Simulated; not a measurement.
The first iterations of a band of C3H11NSi2 (17 atoms, charge 0, multiplicity 1).

Method: RHF/STO-3G.

```json
{"movable images": "7", "climbing image": "yes", "spring": "5.0 eV/Å²", "optimiser": "quadratic models (default)", "start path": "IDPP", "force threshold": "0.03 eV/Å", "iteration limit": "60", "end points": "relaxed"}
```

First end point:

```xyz
17
Properties=species:S:1:pos:R:3
C -0.288 -1.832 -0.398
C 0.947 -0.943 -0.259
N 2.135 -1.720 0.047
C 0.963 0.373 -0.325
Si -0.461 1.522 -0.588
Si -1.639 1.908 1.290
H -0.192 -2.487 -1.262
H -1.192 -1.247 -0.516
H -0.394 -2.460 0.483
H 2.979 -1.161 -0.142
H 2.182 -2.549 -0.563
H 1.930 0.841 -0.195
H 0.069 2.750 -1.078
H -1.324 1.008 -1.599
H -2.690 2.836 1.040
H -2.228 0.711 1.788
H -0.815 2.450 2.316
```

Last end point:

```xyz
17
Properties=species:S:1:pos:R:3
C 0.587 -0.938 1.549
C 1.203 -0.670 0.176
N 2.292 -1.586 -0.112
C 0.868 0.308 -0.643
Si -0.396 1.633 -0.383
Si -2.497 0.925 -0.766
H 0.107 -1.915 1.566
H -0.154 -0.191 1.808
H 1.363 -0.936 2.310
H 2.504 -1.574 -1.119
H 2.016 -2.549 0.127
H 1.407 0.346 -1.580
H -0.301 2.152 0.941
H -0.085 2.698 -1.275
H -3.424 1.998 -0.636
H -2.631 0.390 -2.078
H -2.879 -0.091 0.156
```

| iteration | highest image above the first end (eV) | largest band force component (eV/Å) |
| --- | --- | --- |
| 1 | 0.802 | 1.289 |
| 2 | 0.308 | 0.816 |
| 3 | 0.220 | 0.624 |
| 4 | 0.157 | 0.348 |

Does the band converge within its limit, and where does its top end?

The run converged. It ended after 14 iterations with the highest image 0.123 eV above the first end. A vibrational analysis at the climbing image gives one clearly imaginary mode, 56i cm⁻¹: a first-order saddle point. Limits of this set-up: minimal basis.

The run took 2.8 min on 1 CPU thread of a shared host.
